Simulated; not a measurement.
## Two structures, one formula

The two ends of one reaction step of C2H6BFS, singlet (PBE0-D4/def2-TZVP).

A:

```xyz
11
angstrom
B 0.6220 -0.2167 1.0123
C -0.0575 0.3638 -0.2741
C -0.9558 -0.6138 -1.0235
S 1.7536 0.7041 2.0849
H 1.7110 1.8422 1.3749
F 0.3863 -1.4696 1.3936
H 0.7317 0.7443 -0.9349
H -0.6232 1.2582 0.0171
H -1.4008 -0.1494 -1.9060
H -0.3975 -1.4918 -1.3551
H -1.7696 -0.9714 -0.3892
```

B:

B1  (0.743, -0.461, 2.451)
C2  (-0.263, 0.900, -0.664)
C3  (-0.375, -0.532, -1.159)
S4  (2.276, -0.860, 2.167)
H5  (0.729, 1.102, -0.253)
F6  (-0.473, -0.149, 2.686)
H7  (-0.433, 1.614, -1.473)
H8  (-0.999, 1.113, 0.116)
H9  (-1.369, -0.738, -1.563)
H10  (0.351, -0.736, -1.949)
H11  (-0.188, -1.252, -0.359)
(Å)

Program: an electronic-structure code. Basis: def2-TZVPP. Cores are frozen in the correlated methods. B3LYP uses VWN-RPA correlation.

Q: Which structure is lower at CCSD(T), and by how much? (To be estimated.)

A: Computed: A, by 16.63 kcal/mol (electronic energy, against the other). By their contacts, A is C₂H₆BFS ([CH3][CH2][B]([F])[SH]) and B is a complex of C₂H₆ (CC) + BSF.

All methods give the same order:

| method | E(B) − E(A) (kcal/mol) |
| --- | --- |
| SPW92 | 24.65 |
| PBE-D4 | 17.59 |
| BLYP-D4 | 13.55 |
| r2SCAN-D4 | 17.98 |
| B97M-V | 15.60 |
| PBE0-D4 | 19.94 |
| B3LYP-D4 | 15.92 |
| r2SCAN0-D4 | 19.76 |
| BHLYP-D4 | 18.46 |
| CAM-B3LYP-D4 | 18.41 |
| wB97X-V | 20.16 |
| wB97M-V | 18.28 |
| B2PLYP | 15.05 |
| PBE-QIDH | 19.89 |
| RPA on PBE | 15.41 |
| HF | 15.55 |
| MP2 | 15.87 |
| CCSD | 17.33 |
| CCSD(T) | 16.63 |

The T1 diagnostic stays at or below 0.013.

Labels in which every atom is bracketed show which atoms are joined, not bond orders.

For scale, one of the runs: CCSD(T)/def2-TZVPP, 250 basis functions, launched by `dft run in.yaml --threads 4 --pin off --events-out ev --progress --plain --max-ram 9574MiB`. Time: 2.2 min of wall clock on 4 CPU threads of an Arm Neoverse V2; the host was shared. Peak host memory: 5.5 GiB.
